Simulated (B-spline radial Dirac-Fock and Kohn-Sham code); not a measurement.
These are calculated numbers from a radial finite-basis atomic code; the model is Dirac-Fock ΔSCF + Breit + QED. Free neutral atoms.

Question: Order these X-ray lines by photon energy, lowest first.
A. Cs Lβ3
B. K Kα1
C. No Mβ
D. Bk Mα2
E. Cs Lβ4
F. Ti Kβ1

Answer: B (3313.7 eV), D (3616.8 eV), C (4384.9 eV), E (4651.5 eV), A (4719.6 eV), F (4931.3 eV).
